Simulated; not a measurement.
Program: an electronic-structure code.

The input (input.yaml):

```yaml
crystal:
  periodic: [false, false, false]
  atoms:
    - { symbol: P, position_ang: [-0.627703, 2.645266, 1.691998] }
    - { symbol: Si, position_ang: [-0.979018, 1.055021, 0.071003] }
    - { symbol: Si, position_ang: [0.697238, -0.596653, 0.076515] }
    - { symbol: C, position_ang: [0.33377, -2.013838, -1.165581] }
    - { symbol: Cl, position_ang: [0.101013, -1.326999, -2.831041] }
    - { symbol: H, position_ang: [-0.301384, 1.664829, 2.705624] }
    - { symbol: H, position_ang: [0.761905, 2.819067, 1.325291] }
    - { symbol: H, position_ang: [-2.329957, 0.429061, 0.334791] }
    - { symbol: H, position_ang: [-1.038201, 1.773476, -1.254707] }
    - { symbol: H, position_ang: [2.029063, 0.023944, -0.272656] }
    - { symbol: H, position_ang: [0.800423, -1.206376, 1.459791] }
    - { symbol: H, position_ang: [1.16718, -2.741789, -1.222779] }
    - { symbol: H, position_ang: [-0.593829, -2.559608, -0.903449] }
basis:
  gaussian: { orbitals: cc-pVDZ }
hamiltonian:
  xc: pbe
  dispersion: d4
neb:
  order_check: false
  images: 5
  f_tol: 0.05
  max_iterations: 8
  initial_path: idpp
  spring: { min: 2.0, max: 10.0 }
  final_atoms:
    - { symbol: H, position_ang: [-0.71943942, -2.50965632, -0.75202555] }
    - { symbol: H, position_ang: [0.9520447, -2.90841709, -1.28569277] }
    - { symbol: H, position_ang: [1.08203852, -1.28063705, 1.37230404] }
    - { symbol: H, position_ang: [2.25538886, -0.26324457, -0.52939891] }
    - { symbol: H, position_ang: [-0.55151707, 1.86982354, -1.26577668] }
    - { symbol: H, position_ang: [-2.00138976, 0.59986945, 0.2541681] }
    - { symbol: H, position_ang: [-1.15262971, 3.29138617, 1.70163161] }
    - { symbol: H, position_ang: [-0.33181724, 1.67507102, 2.74698796] }
    - { symbol: Cl, position_ang: [-0.14255936, -1.40974017, -2.79482079] }
    - { symbol: C, position_ang: [0.22335161, -2.0853751, -1.14925706] }
    - { symbol: Si, position_ang: [0.90484879, -0.6964007, -0.01445559] }
    - { symbol: Si, position_ang: [-0.59588501, 1.11947071, 0.04247609] }
    - { symbol: P, position_ang: [0.09806507, 2.56325111, 1.68865955] }
```

Launched with:

```bash
$ dft run input.yaml --threads 2 --pin off --max-ram 3072MiB --backend cpu --events-out ev --progress --plain --runs-dir out
```

Question: What does the program answer?

Answer: The input was rejected before any iteration.

```
Error: 10 input errors — fix all and re-run
  1. invalid value for `neb.final_atoms`: atom 0 is H but atom 0 of crystal.atoms is P — the final endpoint must list the same atoms in the same order
  2. invalid value for `neb.final_atoms`: atom 1 is H but atom 1 of crystal.atoms is Si — the final endpoint must list the same atoms in the same order
  3. invalid value for `neb.final_atoms`: atom 2 is H but atom 2 of crystal.atoms is Si — the final endpoint must list the same atoms in the same order
  4. invalid value for `neb.final_atoms`: atom 3 is H but atom 3 of crystal.atoms is C — the final endpoint must list the same atoms in the same order
  5. invalid value for `neb.final_atoms`: atom 4 is H but atom 4 of crystal.atoms is Cl — the final endpoint must list the same atoms in the same order
  6. invalid value for `neb.final_atoms`: atom 8 is Cl but atom 8 of crystal.atoms is H — the final endpoint must list the same atoms in the same order
  7. invalid value for `neb.final_atoms`: atom 9 is C but atom 9 of crystal.atoms is H — the final endpoint must list the same atoms in the same order
  8. invalid value for `neb.final_atoms`: atom 10 is Si but atom 10 of crystal.atoms is H — the final endpoint must list the same atoms in the same order
  9. invalid value for `neb.final_atoms`: atom 11 is Si but atom 11 of crystal.atoms is H — the final endpoint must list the same atoms in the same order
 10. invalid value for `neb.final_atoms`: atom 12 is P but atom 12 of crystal.atoms is H — the final endpoint must list the same atoms in the same order
```

The PBE-D4/cc-pVDZ path search behind this (13 atoms in its input) lasted 0.02 s of wall time on 2 threads of Arm Neoverse V2. The host was shared with other jobs. The program was a development build.
